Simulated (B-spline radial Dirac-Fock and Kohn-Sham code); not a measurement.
The computed values come from a B-spline atomic structure program: ΔSCF Dirac-Fock with Breit, self-energy and vacuum polarisation, finite nucleus, configuration average. Free neutral atoms.

Question: Order these X-ray lines by photon energy, lowest first.
A. Ho Mγ
B. Hf Mζ2
C. Kr Lα2
D. Zr Lβ6
E. Os Mγ
F. Pu Mζ1

Answer: B (1271.8 eV), A (1577.1 eV), C (1585.9 eV), D (2167.5 eV), E (2182.5 eV), F (2648.6 eV).
